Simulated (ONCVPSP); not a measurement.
Cutoff test, thulium, ONCV

* Element: Tm
* Generator: ONCVPSP 4.0.1
* Type: optimised norm-conserving Vanderbilt (ONCV)
* Functional: PBEsol
* Relativity: scalar-relativistic
* Frozen core: [Kr] 4d10 4f12
* Valence charge: 11
* Reference configuration: 5s2 5p6 5d1 6s0.5 (charge +1.5)
* Partial waves: 5s+6s: rc 2.25 bohr, ncon 3, nbas 7, qcut 5 1/bohr, 3 projectors, debl 2.1 Ha; 5p: rc 2.40 bohr, ncon 5, nbas 8, qcut 5.5 1/bohr, 2 projectors, debl 0.4 Ha; 5d: rc 2.35 bohr, ncon 4, nbas 7, qcut 4.1 1/bohr, 3 projectors, debl 0.5 Ha
* Local potential: polynomial inside 1.70 bohr (lpopt 5, dvloc0 0 Ha)
* Core correction: Teter function, fcfact 4, rcfact 1.25

In the p channel the program set the typed energies aside and used -1.500, 0.250 Ha.

Q: For each optimised wave give the share of its norm inside rc, the residual kinetic energy above qcut (Ha) and the cutoffs (Ha) for errors of 10, 1, 0.1 and 0.01 mHa per electron.

A:

| wave | norm inside rc | residual KE | 10 mHa | 1 mHa | 0.1 mHa | 0.01 mHa |
| --- | --- | --- | --- | --- | --- | --- |
| 5s | 0.982 | 2.1e-06 | 3.6 | 5.0 | 8.6 | 11.1 |
| 6s | 0.143 | 1.1e-05 | 3.2 | 6.7 | 10.4 | 13.1 |
| s projector 3 | 0.114 | 1.6e-04 | 5.3 | 10.2 | 13.8 | 30.9 |
| 5p | 0.953 | 3.4e-06 | 6.7 | 8.6 | 10.4 | 11.9 |
| p projector 2 | 0.102 | 9.9e-06 | 5.5 | 7.5 | 9.3 | 15.2 |
| 5d | 0.568 | 1.9e-03 | 6.7 | 9.8 | 27.2 | 32.5 |
| d projector 2 | 0.172 | 1.5e-03 | 6.5 | 8.9 | 15.5 | 35.8 |
| d projector 3 | 0.100 | 2.3e-03 | 6.8 | 9.1 | 14.3 | 28.1 |

The occupied waves need 9.8 Ha and 27 Ha for 1 and 0.1 mHa. Note: no bound ghost flagged; GHOST(+) flagged for d at 34.9 eV, s at 206.2 eV.

Timing: the ONCVPSP run behind this took 8.3 s on one thread (processor not recorded).
